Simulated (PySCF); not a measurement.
Isomers of C3H8O3S. The calculation used PySCF 2.14.0, PBE0-D3(BJ)/def2-SVP geometry optimisation, gas phase. Energies are electronic, without zero-point or thermal terms, for one conformer each. No frequencies were run at this level. Point groups hold within 0.08 Å.

**Question.** Rank from lowest to highest electronic energy at this level (kcal/mol).
A. `[CH3:1][CH:2]([CH3:3])[S:4](=[O:5])(=[O:6])[OH:7]` with C1–C2–S4–O5 -173°, C2–S4–O7–H -115°
B. `[CH3:1][CH2:2][S:3](=[O:4])(=[O:5])[O:6][CH3:7]` with C1–C2–S3–O4 178°, C2–S3–O6–C7 89° (methyl ethanesulfonate)

**Answer.** A (0.0), B (11.5).

As drawn, the lower has an O–H bond, which the higher lacks.

```json
{"SMILES": "CC(C)S(=O)(=O)O", "E (Eh)": "-742.05461", "E rel (kcal/mol)": "0.0", "dipole (D)": "3.68", "point group": "C1", "A, B, C (MHz)": "3104, 2052, 1718"}
{"SMILES": "CCS(=O)(=O)OC", "E (Eh)": "-742.03637", "E rel (kcal/mol)": "11.5", "dipole (D)": "4.33", "point group": "C1", "A, B, C (MHz)": "2928, 2049, 1673"}
```

**Question.** How do the relative energies change in single points at PBE0/pcSseg-1 (no added dispersion term) on the same geometries?

**Answer.** 
| SMILES | PBE0-D3(BJ)/def2-SVP (kcal/mol) | PBE0/pcSseg-1 (kcal/mol) | shift |
| --- | --- | --- | --- |
| CC(C)S(=O)(=O)O | 0.0 | 0.0 | 0.0 |
| CCS(=O)(=O)OC | 11.5 | 11.1 | -0.4 |

Each column counts from its own lowest isomer. The order is unchanged; the largest shift is 0.4 kcal/mol.

Wall time of the runs with 15 atoms in the input: PBE0/pcSseg-1 NMR shielding (2 runs), 17 to 20 s each; PBE0-D3(BJ)/def2-SVP geometry optimisation (2 runs), 68 to 86 s each. They ran on one thread (processor not recorded). The times give a sense of scale, and aren't a controlled comparison.
